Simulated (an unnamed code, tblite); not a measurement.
Cost and result up the ladder for Ru(C5H4Me)(CO)2(vinyl) (C₁₀H₁₀O₂Ru) (23 atoms). Total charge 0; singlet. Geometry: PBE-D4/def2-SVP.

```xyz
23

Ru   -0.2145   -0.3035    0.4125
C    -0.5071    1.2361   -1.2787
C    -1.6237    1.2525   -2.2800
C    -0.4655    1.9381   -0.0328
C     0.8334    1.7276    0.5702
C     1.5960    0.9054   -0.3124
C     0.7757    0.5767   -1.4418
H    -1.6902    0.2953   -2.8320
H    -1.4574    2.0577   -3.0266
H    -2.6001    1.4392   -1.7937
H    -1.2771    2.5473    0.3837
H     1.1788    2.1431    1.5243
H     2.6171    0.5492   -0.1319
H     1.0792   -0.0217   -2.3095
C    -1.3412   -1.6286   -0.2298
O    -2.0545   -2.4393   -0.6696
C    -0.9738   -0.4217    2.1000
O    -1.4566   -0.4502    3.1610
C     1.1422   -1.7998    0.8948
C     1.4849   -2.3165    2.0892
H     1.6740   -2.1826   -0.0005
H     1.0002   -2.0234    3.0352
H     2.2803   -3.0808    2.1683
```

The unnamed code on 4 threads of Arm Neoverse V2 on a shared host; xTB runs through tblite on one thread. Times are rough, summed over both states, and most runs start from the orbitals of an earlier one. PBE0-D4/def2-SVP serves as the yardstick here, not as an exact answer. The other state is a triplet at its own geometry.

In the def2 sets Ru takes a core potential; there is no spin–orbit coupling. The xTB rows come from tblite.

Run but left out: HF/STO-3G, HF/def2-SVP, MP2/def2-SVP (triplet: ⟨S²⟩ 2.34 to 2.56, where a pure state has 2.00).

xTB has no spin-polarisation term.

```json
{"level": "GFN2-xTB", "functions": "67", "triplet − singlet (eV)": "2.21", "difference from PBE0-D4/def2-SVP (eV)": "-0.08"}
{"level": "GFN1-xTB", "functions": "77", "triplet − singlet (eV)": "2.08", "difference from PBE0-D4/def2-SVP (eV)": "-0.21"}
{"level": "PBE-D4/def2-SVP", "functions": "249", "triplet − singlet (eV)": "2.17", "difference from PBE0-D4/def2-SVP (eV)": "-0.12"}
{"level": "PBE0-D4/def2-SVP", "functions": "249", "triplet − singlet (eV)": "2.29", "difference from PBE0-D4/def2-SVP (eV)": "0.00"}
```

Estimate how long each takes.

PBE-D4/def2-SVP 19 s; PBE0-D4/def2-SVP 33 s. On shared hardware such times vary by a factor of up to 3.

Wall times with 23 atoms in the input: PBE-D4/def2-SVP single point in the unnamed code (2 runs), 7 to 12 s each on 4 threads; PBE0-D4/def2-SVP single point in the unnamed code (2 runs), 12 to 21 s each on 4 threads. They ran on Arm Neoverse V2. The times give a sense of scale, and aren't a controlled comparison. The machines were shared with other jobs. The unnamed code was a development build.
